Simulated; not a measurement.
Gas-phase electronic energies from the program, PBE0-D4/def2-TZVP geometries. CCSD(T)/CBS adds triple-zeta CCSD(T) − MP2 to the extrapolated MP2 energy (def2 sets, frozen cores). This one scheme is used for every species. Functionals use def2-TZVPP. Each species was taken in one conformer, which may not be the lowest.

Reaction (redistribution): `[F][Al]([Cl])[Cl]` + `BOC[SiH3]` → `B[O][Al]([Cl])[Cl]` + `FC[SiH3]`

CCSD(T)/CBS gives +57.7 kJ/mol.

(1) Another level gave +46.5 kJ/mol. Which?
A. HF/def2-TZVPP
B. r2SCANh/def2-TZVPP
C. BHLYP-D4/def2-TZVPP
D. MP2/def2-TZVPP

Largest T1 diagnostic among the species: 0.014.

Results:

(1) C. BHLYP-D4 46.5, r2SCANh 51.5, MP2/def2-TZVPP 59.7, HF/def2-TZVPP 36.9 kJ/mol.

Leaving LDA and LC-ωPBE aside and taking each functional with its dispersion term where it has one, the values, not all of them listed here, spread over 11.7 kJ/mol, from BHLYP-D4 to revPBE-D4. LDA lies +4.8 kJ/mol from PBE without D4. From BLYP to BHLYP (50 % exact exchange), in def2-TZVPP and without D4, ΔE moves by −4.6 kJ/mol.

CCSD(T)/CBS has its own doubt, a few kJ/mol and more with outer-core shells, so smaller differences from it don't rank the levels.

Wall-clock times of runs on species here (4 to 11 atoms): revPBE-D4/def2-TZVPP single point (4 runs), 0.45 to 2.9 s each; PBE0-D4/def2-TZVP vibrational analysis (4 runs), 8 s to 2.8 min each. They ran on 2 to 4 threads of various Arm Neoverse and Intel Xeon processors. The hosts were shared, so the times are rough. The program was a development build.
